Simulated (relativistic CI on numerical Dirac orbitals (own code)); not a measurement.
# One change at a time: Es XXXII

Base calculation: Dirac-Coulomb-Breit CI, orbitals from a KLI potential per configuration, model QED (radiative potential, 1s self-energy scaled to tabulated hydrogen-like ionisation energies), unscaled Slater integrals.

Configurations in the expansion (outside the closed core [Kr] 4d10): 4f14.5s2.5p6, 4f14.5s2.5p5.5d, 4f14.5s.5p6.5d, 4f14.5s2.5p5.5f, 4f14.5s2.5p5.5g, 4f14.5s.5p6.5f, 4f14.5s2.5p5.6s, 4f14.5s.5p6.5g, 4f14.5s2.5p5.6p, 4f13.5s2.5p6.5d, 4f14.5s.5p6.6s, 4f14.5s2.5p5.6d, 4f14.5s.5p6.6p, 4f14.5s2.5p5.6f, 4f14.5p6.5d.5f, 4f14.5s2.5p5.7s, 4f14.5p6.5d2, 4f14.5p5.5d3, 4f14.5p5.5d2.5f, 4f14.5p5.5d2.5g, 4f14.5p5.5d2.6s, 4f14.5p6.5f2, 4f14.5p5.5d.5f2, 4f14.5p5.5f3, 4f14.5p5.5f2.5g, 4f14.5p5.5f2.6s, 4f14.5p6.5g2, 4f14.5p5.5d.5g2, 4f14.5p5.5f.5g2, 4f14.5p5.5g3, 4f14.5p5.5g2.6s. Double excitations out of closed p, d and f shells are left out; levels of such configurations are missing from the list, as are those of other unlisted configurations, and high levels can miss mixing partners. These lack a partner that the ground configuration has and come out too high: 4f14.5s2.5p5.6p, 4f13.5s2.5p6.5d, 4f14.5s2.5p5.6d, 4f14.5s2.5p5.6f, 4f14.5s2.5p5.7s.

Variants: (1) P86 correlation estimate; (2) non-relativistic limit. Shifts of the energy above 4f14.5s2.5p6 1S_0, in eV, for the lowest level and the first level of each name with at least 55 % of one term (blank where a level changes its place among those of its configuration and J or its character, or is not in the variant):

```
                Level     Base    Δ(1)      Δ(2)
    4f14.5s2.5p6 1S_0    0.000   0.000     0.000
4f14.5s2.5p5.5d 3P°_0  118.679  +0.190    -6.586
4f14.5s2.5p5.5d 3P°_1  122.299  +0.190   -10.206
4f14.5s2.5p5.5d 3F°_3  124.151  +0.191    -9.625
4f14.5s2.5p5.5d 3F°_4  140.478  +0.191   -25.952
4f14.5s2.5p5.5d 3D°_3  146.162  +0.190   -25.913
4f14.5s2.5p5.5d 3F°_2  232.239  +0.192          
 4f14.5s2.5p5.5f 3D_1  294.610  +0.390   -20.414
 4f14.5s2.5p5.5f 3D_2  298.795  +0.396   -24.598
 4f14.5s2.5p5.5f 3G_4  302.143  +0.410   -27.965
 4f14.5s2.5p5.5f 3F_3  303.687  +0.408          
 4f14.5s2.5p5.5f 3G_5  304.917  +0.411   -30.739
 4f14.5s2.5p5.5f 1F_3  306.188  +0.406          
 4f14.5s2.5p5.5f 3F_4  309.652  +0.410          
 4f14.5s2.5p5.5f 1D_2  312.279  +0.407          
  4f14.5s.5p6.5d 3D_1  327.591  +0.275  -138.068
  4f14.5s.5p6.5d 3D_2  328.292  +0.271  -138.769
4f14.5s2.5p5.6s 3P°_2  334.681  +1.317   +46.405
4f14.5s2.5p5.6s 1P°_1  336.295  +1.317          
  4f14.5s.5p6.5d 3D_3  343.306  +0.263  -153.783
  4f14.5s.5p6.5d 1D_2  348.278  +0.258  -149.522
 4f14.5s2.5p5.5f 3G_3  411.646  +0.411
```

At this charge energies of transitions that change n are usually good to better than 1 %, and those within a shell (Δn = 0) to a few per cent.

Ionisation energy from the two ground configurations alone: base 1055.2 eV; P86 correlation estimate 1057.06 eV. The NIST ASD value (theoretical) is 1060 eV.

LS names give the leading component of a level, which can be under half, so a name can repeat, a term be missing and a line seem to break the LS rules.

Run times: 3 timed runs behind this took 3.4 to 5.5 s of wall time each, on one thread of AMD EPYC 9R14 (Zen 4). The hosts were shared with other jobs, which can slow a run.
